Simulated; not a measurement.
System: C4H14GeO, net charge 0, singlet state. 
Geometry from a B3LYP-D3(BJ)/def2-TZVP optimisation:
SMILES: O.[CH3][Ge]([CH3])([CH3])[CH3]
```xyz
20

Ge    -0.3589    -0.0973    -0.3184
C     -0.8708    -1.1188     1.2813
C     -0.2639     1.8216     0.1309
C     -1.6942    -0.3497    -1.7469
C      1.3967    -0.7211    -0.9656
H     -1.8363    -0.7827     1.6618
H     -0.9421    -2.1828     1.0525
H     -0.1167    -0.9764     2.0555
H      0.1274     2.3992    -0.7079
H     -1.2564     2.2031     0.3745
H      0.3796     1.9738     0.9974
H     -2.6763    -0.0073    -1.4181
H     -1.7708    -1.4039    -2.0166
H     -1.4149     0.2133    -2.6385
H      1.3058    -1.7226    -1.3885
H      2.1154    -0.7682    -0.1472
H      1.7833    -0.0587    -1.7417
O      2.4136     0.5305     2.2083
H      2.5159     1.2168     2.8759
H      2.5541     0.9742     1.3650
```

Quantity: vertical triplet-singlet gap (E(triplet) - E(singlet); each state is the SCF solution reached for its spin), in kcal/mol. Cores are frozen in the correlated levels unless marked. Open shells are spin-unrestricted. Spin-orbit coupling is left out. The frozen core is the preceding noble-gas configuration, with the filled d and f shells of earlier blocks. No relativistic terms. 

```
level                 program  vertical triplet-singlet gap (kcal/mol)
--------------------  -------  ---------------------------------------
HF/aug-cc-pVTZ        unnamed                                    141.9
PBE/def2-TZVPD        unnamed                                    141.9
r2SCAN/def2-TZVPD     unnamed                                    150.4
B3LYP/def2-TZVPD      unnamed                                    155.8
BHLYP/def2-TZVPD      unnamed                                    165.2
CAM-B3LYP/def2-TZVPD  unnamed                                    165.7
wB97M-V/def2-TZVPD    unnamed                                    170.6
SCS-MP2/aug-cc-pVDZ   unnamed                                    168.6
CCSD(T)/aug-cc-pVDZ   unnamed                                    162.4
```
